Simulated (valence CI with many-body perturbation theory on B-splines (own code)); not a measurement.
Level structure of Hs LXXVIII

Level of theory: valence CI with perturbative core correlation (CI+MBPT): three valence electrons over a frozen Dirac-Fock core [Ar] 3d10, a basis of 11 s, 11 p, 9 d, 7 f, 5 g, 2 h, 1 i functions for each j, with the one-electron correlation potential Σ1 (screened to all orders), the two-electron term Σ2, the three-electron term Σ3, Breit, model QED; selected single and double excitations, second order for the rest (own B-spline code, finite nucleus).

No measured spectrum was set against this ion. As an estimate, large intervals hold to a few tenths of a per cent, small ones and those within an open d or f shell to about a per cent.

Levels 46 to 71 of 71, with energies above the lowest level, (4s^2 4p1/2) J=1/2. "Leading %" is the weight of the configuration and term that name the level; weights of strongly mixed levels are sums over their largest components and can fall short. In the jj column 3d3/2^4 stands for four electrons in 3d with j = 3/2. Lifetimes count E1, E2, E3, M1 and M2 decay at the calculated energies, and are blank where another channel may lead or the interval is too uncertain; long ones can be off by a factor of two.

```
No.  Configuration  Term    J  E (eV)  Leading %                 Leading jj  Lifetime
 46       4s 4p 4d   4F°  9/2  2147.2        100     4s 4p3/2 4d5/2 (100 %)    296 ps
 47       4s 4p 4d   2D°  5/2  2166.2         45      4s 4p3/2 4d5/2 (99 %)    190 fs
 48       4s 4p 4d   2F°  7/2  2174.3         50      4s 4p3/2 4d5/2 (99 %)    245 fs
 49       4s 4p 4d   2D°  3/2  2177.0         45      4s 4p3/2 4d5/2 (98 %)    224 fs
 50       4s 4p 4d   2F°  7/2  2187.5         64     4s 4p3/2 4d5/2 (100 %)   46.0 fs
 51       4s 4p 4d   2P°  1/2  2195.3         83      4s 4p3/2 4d5/2 (98 %)    336 fs
 52       4s 4p 4d   2P°  3/2  2201.8         72      4s 4p3/2 4d5/2 (99 %)   44.2 fs
 53       4s 4p 4d   2D°  5/2  2206.9         60      4s 4p3/2 4d5/2 (98 %)   43.8 fs
 54         4p2 4d    2F  5/2  2215.0         48   4p1/2 4p3/2 4d3/2 (97 %)   80.7 fs
 55         4p2 4d    4F  3/2  2219.2         42   4p1/2 4p3/2 4d3/2 (99 %)   58.8 fs
 56         4p2 4d    4D  1/2  2219.9         80  4p1/2 4p3/2 4d3/2 (100 %)   58.0 fs
 57         4p2 4d    2G  7/2  2226.6         56   4p1/2 4p3/2 4d3/2 (98 %)   60.0 fs
 58         4p2 4d    2D  3/2  2248.5         41   4p1/2 4p3/2 4d3/2 (96 %)   24.8 fs
 59         4p2 4d    2D  5/2  2249.9         37   4p1/2 4p3/2 4d3/2 (96 %)   26.5 fs
 60         4p2 4d    2P  1/2  2251.4         38   4p1/2 4p3/2 4d3/2 (95 %)   28.4 fs
 61         4s 4d2    4F  3/2  2310.8         72          4s 4d3/2^2 (96 %)   22.6 fs
 62         4s 4d2    4F  5/2  2322.5         37          4s 4d3/2^2 (93 %)   19.7 fs
 63         4s 4d2    4P  1/2  2334.0         48          4s 4d3/2^2 (95 %)   20.8 fs
 64         4p2 4d    4D  7/2  2362.6         49   4p1/2 4p3/2 4d5/2 (99 %)   62.7 fs
 65         4p2 4d    2G  9/2  2367.7         63   4p1/2 4p3/2 4d5/2 (94 %)   97.9 fs
 66         4p2 4d    2P  3/2  2373.6         50   4p1/2 4p3/2 4d5/2 (98 %)   65.8 fs
 67         4p2 4d    2D  5/2  2375.8         39   4p1/2 4p3/2 4d5/2 (96 %)   69.4 fs
 68         4p2 4d    4P  5/2  2390.6         44   4p1/2 4p3/2 4d5/2 (97 %)   57.9 fs
 69         4p2 4d    2F  7/2  2391.4         64   4p1/2 4p3/2 4d5/2 (93 %)   75.3 fs
 70         4p2 4d    2D  3/2  2397.9         59   4p1/2 4p3/2 4d5/2 (96 %)   64.0 fs
 71         4p2 4d    2P  1/2  2398.2         52   4p1/2 4p3/2 4d5/2 (95 %)   81.2 fs
```

The calculation behind this needed 1.9 min (wall time) on one thread of Arm Neoverse V1. The host was shared with other jobs.
